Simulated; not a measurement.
Ds I, 110 electrons, occupied as [Rn] 5f14 6d9 7s1 (a chosen configuration; the ground configuration is not known). Method: scalar-relativistic Kohn-Sham, exchange-only r2SCAN, spin-polarised, spherical densities, finite nucleus; open shells are filled with parallel spins first (spin-orbit coupling, left out, can overturn this in heavy ions); meta-GGA in the generalised Kohn-Sham scheme; Fermi nuclear charge, rms radius 6.05 fm (estimated from 0.836 A^(1/3) + 0.57 fm); computed with a radial shooting solver on a logarithmic mesh with Libxc functionals.

Local quantities along the radius. ELF = 1/(1 + alpha^2) is the electron localisation function; alpha = (tau - tau_W)/tau_unif compares the Pauli kinetic energy density with that of the uniform gas (summed over spins). tau is taken from the large components.

r (bohr)	ELF	alpha
0.0007346	1.000	0.01439
0.0008552	1.000	0.01607
0.001004	1.000	0.01823
0.001178	1.000	0.02091
0.001371	0.999	0.02411
0.001609	0.999	0.02842
0.001888	0.999	0.03405
0.002198	0.998	0.04115
0.002579	0.997	0.05129
0.003003	0.996	0.06467
0.003524	0.993	0.08476
0.004135	0.987	0.1145
0.004814	0.976	0.1569
0.005649	0.952	0.2256
0.00663	0.900	0.3338
0.007718	0.805	0.4924
0.009057	0.649	0.7362
0.01054	0.485	1.030
0.01237	0.366	1.315
0.01452	0.335	1.410
0.0169	0.386	1.260
0.01984	0.511	0.9789
0.02309	0.642	0.7466
0.0271	0.733	0.6042
0.0318	0.753	0.5729
0.03702	0.699	0.6569
0.04345	0.554	0.8974
0.05099	0.393	1.242
0.05936	0.350	1.363
0.06965	0.455	1.095
0.08109	0.613	0.7949
0.09516	0.696	0.6615
0.1117	0.639	0.7511
0.13	0.460	1.084
0.1526	0.334	1.413
0.179	0.441	1.125
0.2084	0.632	0.7624
0.2446	0.706	0.6450
0.2847	0.619	0.7851
0.3341	0.379	1.281
0.3921	0.295	1.545
0.4565	0.487	1.027
0.5357	0.645	0.7411
0.6236	0.626	0.7729
0.7318	0.520	0.9611
0.8588	0.441	1.125
0.9998	0.456	1.092
1.173	0.520	0.9612
1.377	0.545	0.9133
1.603	0.516	0.9683
1.881	0.462	1.079
2.19	0.414	1.189
2.57	0.363	1.324
3.016	0.291	1.559
3.511	0.200	1.999
4.12	0.104	2.939
4.835	0.039	4.993
5.628	0.011	9.503
6.605	0.002	21.72
7.689	0.000	54.64
9.023	0.000	164.8

On this mesh the ELF has minima near r = 0.015, 0.059, 0.15, 0.39, 0.86 bohr, which separate the shells, and maxima near 0.032 (0.75), 0.095 (0.70), 0.24 (0.71), 0.54 (0.65), 1.4 (0.55).

Self-consistent cycle (total energy in hartree, residual of the potential): 1: -44665.26784, 2e+01; 2: -44672.02778, 1e+01; 3: -44672.80673, 2e+00; 4: -44672.64407, 2e-01; 5: -44672.77855, 5e-02; 6: -44672.77793, 9e-03; 7: -44672.78192, 4e-03; 8: -44672.78183, 6e-04; 9: -44672.78185, 3e-04; 10: -44672.78185, 1e-05; 11: -44672.78185, 7e-06.

The run behind this took 0.34 s (wall time) on one thread (processor not recorded).
